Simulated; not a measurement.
Reactions of `F[SiH2]C(Cl)Br`.

Program: an electronic-structure code. Geometries: PBE0-D4/def2-TZVP. ΔE: electronic, gas phase. CCSD(T)/CBS is the MP2 limit (def2-TZVPP, def2-QZVPP) plus CCSD(T) − MP2 in def2-TZVPP, frozen cores. This one scheme is used for every species, atoms too. DFT in def2-TZVPP. Open shells (•) are unrestricted, without spin–orbit coupling. Spin–orbit coupling would lower the free atoms: a little for C, Cl, F, Si; clearly for Br. Elements past krypton have def2 core potentials. For Br, I, Te outer-core shells are correlated without core-valence functions, so the limit isn't a true one: a few kJ/mol of doubt a bond, and 10 to 20 or more in all where bonds break to atoms. Scalar relativity is left out up to krypton. Each species was taken in one conformer, which may not be the lowest.

| reaction | B2PLYP (eV) | ωB97X-V (eV) |
| --- | --- | --- |
| `F[SiH2]C(Cl)Br` + `ClC[TeH]` → `F[SiH2]C[TeH]` + `ClC(Cl)Br` | -0.04 | -0.05 |
| `F[SiH2]C(Cl)Br` + `N[SiH3]` → `[SiH3]C(Cl)Br` + `N[SiH2]F` | -0.26 | -0.25 |
| `F[SiH2]C(Cl)Br` + HI → `F[SiH2]I` + `ClCBr` | -0.92 | -0.90 |
| `F[SiH2]C(Cl)Br` + HCl → `ClC(Cl)Br` + `F[SiH3]` | 0.82 | 0.84 |
| `F[SiH2]C(Cl)Br` → Br• + C• + Cl• + F• + 3 H• + Si• | 26.69 | 27.23 |
| `F[SiH2]C(Cl)Br` → `FC([SiH3])(Cl)Br` | 2.32 | 2.23 |
| `F[SiH2]C(Cl)Br` + `C=NC` → `C=N[SiH2]F` + `CC(Cl)Br` | -0.90 | -0.87 |
| `F[SiH2]C(Cl)Br` + `CC(F)F` → `CC(F)(F)[SiH2]F` + `ClCBr` | 0.31 | 0.29 |
| `F[SiH2]C(Cl)Br` + HBr → `ClC(Br)Br` + `F[SiH3]` | 0.77 | 0.81 |
| `F[SiH2]C(Cl)Br` → `ClCBr` + `F[SiH]` | 1.99 | 2.15 |

Question: Give the CCSD(T)/CBS values in the same order. (Estimate.)

Answer: The calculation gave: -0.05, -0.26, -0.90, 0.88, 27.31, 2.36, -0.87, 0.35, 0.82, 2.12 eV.

Largest T1 diagnostic: 0.015, for `F[SiH]`.

Wall-clock times of runs on species here (2 to 11 atoms): PBE0-D4/def2-TZVPP single point (21 runs), 0.2 to 4.3 s each; CCSD(T)/def2-QZVPP single point (6 runs), 0.95 to 49 s each; PBE0-D4/def2-TZVP relaxation (21 runs), 0.65 to 42 s each; PBE0-D4/def2-TZVP vibrational analysis (16 runs), 1.5 to 96 s each. They ran on 2 to 4 threads of various AMD EPYC and Arm Neoverse processors (where recorded). Some hosts were shared, so the times are rough. The program was a development build.
